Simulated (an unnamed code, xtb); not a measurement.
One start relaxed at several levels (xtb for GFN2-xTB, else the unnamed code in def2-TZVP; the unnamed code runs unrestricted): Al(Me)2 (intended: SMILES [CH3][Al][CH3]), positions of Al1 and C2 exchanged.

```xyz
9

Al    -0.5986     0.3337    -1.6791
C      0.2471     0.8804     0.0731
H      0.0266     0.5519    -2.5513
H     -1.5524     0.8483    -1.8455
H     -0.8133    -0.7414    -1.7112
C      0.6131    -0.2928     1.6769
H      1.3350    -1.0912     1.4658
H     -0.2884    -0.7832     2.0643
H      1.0308     0.2943     2.5070
```
Charge 0, spin multiplicity 2.

Saddle points are followed down their imaginary modes. Bonds are judged by distance (1.2 times the sum of covalent radii, 1.32 for bridging hydrogen, 1.5 where pieces are held stiffly; atoms across a flat four-ring of two O, N, S or halogen bridges, and doubly bridged s-block atoms, are not joined).

The multiplicity alone is fixed; the levels may sit in different spatial states.

| level | first stationary point | lowering from it (kcal/mol) | final structure | point group | Al–C bonds (Å) | C–C bonds (Å) | Al–H bonds (Å) | lowest mode (cm⁻¹) | rough cost (core-s, shared machine) |
|---|---|---|---|---|---|---|---|---|---|
| GFN2-xTB | first-order saddle, 76i cm⁻¹ | 0.7 | C[CH][AlH2] | Cs | 1.948 | 1.493 | 1.551 to 1.553 | 85 | - |
| PBE | minimum | 0.0 | C[CH][AlH2] | Cs | 1.936 | 1.491 | 1.598 to 1.600 | 149 | 300 |
| B3LYP (VWN5) | minimum | 0.0 | C[CH][AlH2] | Cs | … | 1.493 | … | … | 400 |

**Question.** Estimate the withheld B3LYP (VWN5) entries.

**Answer.** 
- B3LYP (VWN5), Al–C bonds (Å): 1.927
- B3LYP (VWN5), Al–H bonds (Å): 1.583 to 1.584
- B3LYP (VWN5), lowest mode (cm⁻¹): 148

GFN2-xTB: The intended structure (SMILES [CH3][Al][CH3]) lies 5.40 kcal/mol higher at this level.
GFN2-xTB: This xTB method has no spin polarisation; the multiplicity only sets the occupations.
PBE: Another start of this set ends 26.5 kcal/mol lower at this level (the intended structure, SMILES [CH3][Al][CH3]; C2v).
PBE, B3LYP (VWN5): At the end point <S²> = 0.75.
B3LYP (VWN5): Another start of this set ends 22.6 kcal/mol lower at this level (the intended structure, SMILES [CH3][Al][CH3]; C2v).
